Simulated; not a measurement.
A set of 12 reactions (substitution), with CCSD(T)/CBS values in kJ/mol:

```
                                                                reaction     ΔE
                             `CCCOCC` + `COB(O)S` → `COB(S)OC` + `CCCOC`   61.6
                               `C#CCOC` + `NC(F)S` → `CSC(N)F` + `C#CCO`  -56.1
`CC(=O)C(C)C` + `C[O][In]([OH])[SH]` → `C[O][In]([SH])[O]C(C)C` + `CC=O`   54.3
                                         `FC(I)CI` + H–F → `FCI` + `FCI`   84.6
                               `CN=C(O)C=N` + NH₃ → `C/N=C(\N)O` + `C=N`    2.6
                         `CSC[CH2][AlH2]` + HI → `[AlH2][CH2]CI` + CH₃SH   37.0
                                  `C=CCOC=C` + CH₃OH → `C=COCOC` + `C=C`   18.5
              `CC=C=S` + `[NH2][SnH2][OH]` → `C[NH][SnH2][OH]` + `C=C=S`   41.8
                `[CH3][AlH][N]=C=O` + `CNCO` → `CNCOC` + `O=C=[N][AlH2]`   87.1
`CC(C)CS` + `[O]=[V]([OH])([OH])[F]` → `C[O][V](=[O])([OH])[F]` + `CCCS`   45.5
                             `FCOC(F)F` + `CC=N` → `C/C=N/CF` + `OC(F)F`  -22.6
         `CC(=O)C(C)C` + `C[Si](N)(O)Cl` → `CO[Si](C)(N)Cl` + `CC(C)C=O`   79.5
```

Program: an electronic-structure code. Geometries: PBE0-D4/def2-TZVP. ΔE: electronic, gas phase. CCSD(T)/CBS adds triple-zeta CCSD(T) − MP2 to the extrapolated MP2 energy (def2 sets, frozen cores). This one scheme is used for every species. Double bonds are as drawn, so ΔE can hold a change between cis and trans. Functionals use def2-TZVPP. B3LYP here is the variant with VWN-RPA as its local correlation; programs differ in this. Elements past krypton have def2 core potentials. For I, In, Sn, V outer-core shells are correlated without core-valence functions, which leaves a few kJ/mol of doubt a bond. Scalar relativity is left out up to krypton. One conformer a species, not always the lowest. Close contacts that the SMILES don't draw, and that count in the energies: Al···S 2.49 Å in `CSC[CH2][AlH2]`.

(1) Give the mean, mean absolute and largest difference (level minus CCSD(T)/CBS, kJ/mol) for: PBE-D4, r2SCAN-D4, PBE0-D4, ωB97M-V, B2PLYP, r2SCAN, PBE0, B3LYP, HF/def2-TZVPP, SCS-MP2/def2-TZVPP, CCSD/def2-TZVPP, CCSD(T)/def2-TZVPP, SCS-MP2/def2-QZVPP, CCSD/CBS(def2). (Estimate.)

The largest T1 diagnostic in the set is 0.032, for `[O]=[V]([OH])([OH])[F]` (customary mark 0.02).

CCSD(T)/CBS is a level of theory with its own doubt, and the functionals carry their triple-zeta basis error, so these figures describe this set and don't rank the functionals.

Results:

(1) The calculation gave: 
| level | mean | mean absolute | largest |
| --- | --- | --- | --- |
| PBE-D4 | -3.2 | 4.9 | -19.0 |
| r2SCAN-D4 | -2.3 | 4.3 | -18.7 |
| PBE0-D4 | -1.4 | 3.7 | -13.9 |
| ωB97M-V | -2.1 | 4.2 | -16.9 |
| B2PLYP | -4.8 | 5.6 | -19.7 |
| r2SCAN | -2.6 | 4.4 | -20.9 |
| PBE0 | -2.4 | 4.6 | -21.3 |
| B3LYP | -7.8 | 9.1 | -34.4 |
| HF/def2-TZVPP | -9.7 | 12.9 | -37.0 |
| SCS-MP2/def2-TZVPP | -2.0 | 2.6 | -5.1 |
| CCSD/def2-TZVPP | -1.8 | 3.3 | -9.7 |
| CCSD(T)/def2-TZVPP | -1.2 | 2.8 | -5.8 |
| SCS-MP2/def2-QZVPP | -1.2 | 1.7 | -3.9 |
| CCSD/CBS(def2) | -0.6 | 1.5 | -3.9 |

Wall times of runs on species here (2 to 19 atoms): PBE-D4/def2-TZVPP single point (46 runs), 0.2 to 24 s each on 2 to 4 threads, plus one NVIDIA H100 GPU for 8 of the runs; r2SCAN-D4/def2-TZVPP single point (46 runs), 0.5 to 19 s each on 2 to 4 threads, plus one NVIDIA H100 GPU for 8 of the runs; wB97M-V/def2-TZVPP single point (46 runs), 0.55 to 18 s each on 2 to 4 threads, plus one NVIDIA H100 GPU for 8 of the runs; CCSD(T)/def2-QZVPP single point (10 runs), 0.75 to 87 s each on 2 to 4 threads, plus one NVIDIA H100 GPU for 3 of the runs; CCSD(T)/def2-TZVPP single point (46 runs), 0.25 s to 15 min each on 2 to 4 threads, plus one NVIDIA H100 GPU for 11 of the runs; PBE0-D4/def2-TZVP vibrational analysis (31 runs), 1.2 s to 3.6 min each on 2 to 4 threads, plus one NVIDIA H100 GPU for one of the runs. They ran on various AMD EPYC, Arm Neoverse and Intel Xeon processors (where recorded). Some hosts and some GPUs were shared, so the times are rough. The program was a development build.
